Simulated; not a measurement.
Input (B3LYP-D3(BJ)/def2-TZVP):

Input:
```yaml
crystal:
  periodic: [false, false, false]
  atoms:
    - {symbol: Cl, position_ang: [1.15718306, -0.01087693, -0.02399212]}
    - {symbol: I, position_ang: [-1.14840393, -0.01638541, 0.03324405]}
basis:
  gaussian:
    orbitals: def2-TZVP
hamiltonian:
  xc: b3lyp
  dispersion: d3bj
relax: {f_tol: 0.002, max_steps: 150}
```

End of the output:

```
mean field evaluation 32: about -20626.9996 eV, gradient 7.6e-6 eV
mean field -20626.99961480 eV, -758.0282543615 hartree, gradient 7.6e-6 eV, S^2 0.000000; 0 other end points of the search recorded, 0 dependent functions left out
the calculation of the forces begins
reference -20626.99979718 eV, -758.0282610638 hartree; 21, 21 occupied and 66, 66 virtual orbitals, 674 factors
relax step   3: F+E_penalty+E_count = -20627.08061820 eV  Δ(F+E_penalty+E_count) = -4.277e-4 eV  max|allowed force component| = 2.540e-6 eV/Å  Δτ_max = 0.0039 Å  (32 SCF iters, accepted)
integrals: 0.02 GiB planned
674 factors; their error is unknown
mean field: 0.23 GiB planned
mean field -20626.99961480 eV, -758.0282543615 hartree, gradient 7.6e-6 eV, S^2 0.000000; 1 other end points of the search recorded, 0 dependent functions left out
the calculation of the forces begins
reference -20626.99979718 eV, -758.0282610638 hartree; 21, 21 occupied and 66, 66 virtual orbitals, 674 factors
Total energy: -20627.08080058 eV, -758.0312378836 hartree
Atom 0 at     1.176391    -0.010831    -0.024469 Å, force    -0.000003    -0.000000     0.000000 eV/Å
Atom 1 at    -1.167612    -0.016431     0.033721 Å, force     0.000003     0.000000    -0.000000 eV/Å
Dipole moment:    -0.252190    -0.000603     0.006261 e Å
```
